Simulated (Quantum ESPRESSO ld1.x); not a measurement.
Fr21+, configuration [Kr] 4d10 4f14 5s2 5p4. Calculated with ld1.x of Quantum ESPRESSO 7.5: non-relativistic Kohn-Sham, LDA (Slater exchange, VWN5 correlation), spin-unpolarised, spherical densities, point nucleus; relativity is left out, which matters for an element this heavy.

Radial electron density D(r) = 4 pi r^2 rho(r):

r (bohr)  D(r) (e/bohr)
0.001121          6.152
0.001459          9.835
0.0019            15.45
0.002474          23.70
0.003247          35.71
0.004228          51.10
0.005506          69.52
0.00717           88.70
0.009336          104.5
0.01225           112.3
0.01596           110.1
0.02078           104.4
0.02705           108.2
0.03523           129.4
0.04587           154.3
0.06021           156.4
0.0784            137.8
0.1021            137.1
0.1329            152.7
0.1731            132.2
0.2254            96.81
0.2958            103.6
0.3852            98.58
0.5016            54.34
0.6532            24.30
0.8505            12.73
1.107             3.853
1.454            0.3614
1.893          0.008822

D(r) has 4 maxima, at r = 0.0131, 0.0534, 0.136, 0.331 bohr, and minima at 0.0223, 0.0898, 0.242 bohr, inside which lie 1.92, 11.39, 30.84 electrons.

The calculation behind this took 1.1 s (wall time) on one thread (processor not recorded).
